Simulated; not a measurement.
Consider the formal exchange of groups at a C–C bond: `CCCC=O` + `[ZnH2]` → `CC[CH2][ZnH]` + `C=O`.

Program: an electronic-structure code. Geometries: PBE0-D4/def2-TZVP. ΔE: electronic, gas phase. CCSD(T)/CBS is the MP2 limit (def2-TZVPP, def2-QZVPP) plus CCSD(T) − MP2 in def2-TZVPP, frozen cores. This one scheme is used for every species. Functionals use def2-TZVPP. Scalar relativity is left out up to krypton. One conformer a species, not always the lowest.

`CCCC=O`:

Z-matrix (Å, degrees):
```
C
C 1 1.518
H 1 1.094 2 111.3
H 1 1.092 2 111.3 3 -120.0
H 1 1.094 2 111.3 3 119.9
C 2 1.515 1 112.5 3 -59.9
H 2 1.094 1 110.3 3 61.9
H 2 1.094 1 110.3 3 178.2
C 6 1.498 2 114.9 1 -179.9
H 6 1.100 2 111.6 1 58.3
H 6 1.099 2 111.5 1 -58.0
O 9 1.200 6 125.0 2 0.1
H 9 1.113 6 114.8 2 -180.0
```

`[ZnH2]`:

Cartesian coordinates in Å:
```
Zn 0.000 0.000 0.000
H 0.998 -1.165 -0.180
H -0.998 1.165 0.180
```

`CC[CH2][ZnH]`:

Cartesian coordinates in Å:
```
C -1.024 -0.111 1.006
C -0.605 -0.568 -0.382
C 0.885 -0.370 -0.653
Zn 1.533 1.469 -0.478
H -0.856 0.964 1.139
H -2.083 -0.303 1.196
H -0.448 -0.628 1.779
H -0.870 -1.626 -0.498
H -1.198 -0.032 -1.131
H 1.470 -0.992 0.037
H 1.140 -0.725 -1.659
H 2.057 2.920 -0.356
```

`C=O`:

```xyz
4

C    -0.003    0.002   -0.004
O     0.677   -0.378    0.903
H    -0.496    0.994    0.007
H    -0.178   -0.618   -0.906
```

CCSD(T)/CBS gives +5.1 kcal/mol.

Another level gave +7.2 kcal/mol. Which?
A. ωB97M-V/def2-TZVPP
B. HF/def2-TZVPP
C. CCSD/def2-TZVPP
D. MP2/def2-TZVPP

A. ωB97M-V 7.2, MP2/def2-TZVPP 4.4, CCSD/def2-TZVPP 6.1, HF/def2-TZVPP 10.3 kcal/mol.

Largest T1 diagnostic among the species: 0.016.

From PBE to PBE0 (25 % exact exchange), in def2-TZVPP and without D4, ΔE moves by +1.0 kcal/mol. In def2-TZVPP, CCSD(T) changes the Hartree–Fock value by −4.7 kcal/mol (the triples alone add −0.5 kcal/mol) and MP2 by −5.9 kcal/mol.

CCSD(T)/CBS has its own doubt, a few kJ/mol, so smaller differences from it don't rank the levels.

Wall times of runs on species here (3 to 13 atoms): PBE0-D4/def2-TZVPP single point (4 runs), 0.35 to 3.7 s each on 2 to 4 threads; B97M-V/def2-TZVPP single point (3 runs), 1.1 to 8.5 s each on 2 to 4 threads; CCSD(T)/def2-QZVPP single point, 7 s on 2 threads; PBE0-D4/def2-TZVP vibrational analysis (3 runs), 4 s to 2.5 min each on 2 to 4 threads; MP2/def2-QZVPP single point, 28 s on 4 threads; CCSD(T)/def2-TZVPP single point (2 runs), 1 s to 3.3 min each on 2 to 4 threads. They ran on Arm Neoverse V1 or Arm Neoverse V2 (where recorded). Some hosts were shared, and the program was a development build.
